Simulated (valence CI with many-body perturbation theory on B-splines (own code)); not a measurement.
Sensitivity of CI+MBPT for Fm⁸⁵⁺

Calculated by configuration interaction combined with many-body perturbation theory (CI+MBPT): five valence electrons over a frozen Dirac-Fock core [Ne], radial functions for each j: 6 s, 6 p, 5 d, 3 f, 1 g, with the one-electron correlation potential Σ1 (screened to all orders), the two-electron term Σ2, the three-electron term Σ3, Breit, model QED; selected single and double excitations, second order for the rest, scaled by the run's own slope (own B-spline code, finite nucleus).

The last digits are not significant, and no measured levels were compared; by estimate large intervals hold to a few tenths of a per cent, small ones and those within an open d or f shell to about a per cent. Among the levels kept, up to 850 cm⁻¹ of a level comes from second order outside the variational space, and about a tenth of that is noise between levels of different J, which matters for small intervals.

The reference run has the lowest level (3s^2 3p1/2^2 3p3/2) J=3/2 and an ionisation energy of 12395.5 eV. Its largest variational space holds 9999 state functions.

Levels are named by their leading jj configuration (3d3/2^4 stands for four electrons in 3d with j = 3/2), which in mixed levels can hold well under half, so a name can repeat and another be missing. Letters in brackets count levels of one name in rising energy.

Changed runs:
A. box radius (bohr) 0.98009 → 1.42
B. natural orbitals for correlation on → off; box radius (bohr) 0.98009 → 1.42
C. correlating orbitals by l 3 3 3 2 1 → 4 4 0 0 0; averaging of valence orbitals over low configurations on → off
D. scale of Σ1 1 → 0 (bad on purpose)

Excitation energies of the reference run in cm⁻¹, and shifts in cm⁻¹:

| Level | Reference | A | B | C | D |
| --- | --- | --- | --- | --- | --- |
| (3s^2 3p1/2^2 3d3/2) J=3/2 | 2744250 | -0.4 | +170 | +2800 | +2905 |
| (3s^2 3p1/2^2 3d5/2) J=5/2 | 5534520 | -0.6 | -125 | +3001 | +213 |
| (3s^2 3p1/2 3p3/2^2) J=3/2 | 12710800 | -0.6 | -2630 | -569 | -3843 |
| (3s^2 3p1/2 3p3/2^2) J=5/2 | 12834800 | -0.6 | -2222 | +360 | -3836 |
| (3s^2 3p1/2 3p3/2^2) J=1/2 | 13024100 | -0.6 | -1744 | +775 | -3846 |
| (3s 3p1/2^2 3p3/2^2) J=5/2 | 15055800 | -0.7 | -2646 | -480 | -726 |
| (3s^2 3p1/2 3p3/2 3d3/2) J=3/2 [a] | 15303000 | -1.0 | -2362 | +1052 | -851 |
| (3s 3p1/2^2 3p3/2^2) J=1/2 | 15395000 | -1.1 | -2003 | +1152 | -812 |
| (3s^2 3p1/2 3p3/2 3d3/2) J=5/2 [a] | 15402900 | -1.0 | -2564 | +1897 | -933 |
| (3s^2 3p1/2 3p3/2 3d3/2) J=1/2 [a] | 15464500 | -1.0 | -2461 | +1366 | -903 |
| (3s^2 3p1/2 3p3/2 3d3/2) J=3/2 [b] | 15485800 | -1.0 | -2320 | +1649 | -883 |
| (3s^2 3p1/2 3p3/2 3d3/2) J=7/2 | 15535900 | -1.0 | -1928 | +3080 | -942 |
| Ionisation energy (eV) | 12395.5 | 0 | -0.8 | -0.39 | -1.0 |

Cost: 5 timed runs behind this took 11 to 18 s of wall time each (median 16 s), on one thread of Intel Xeon Platinum 8488C (Sapphire Rapids). The hosts were shared with other jobs, which can slow a run.
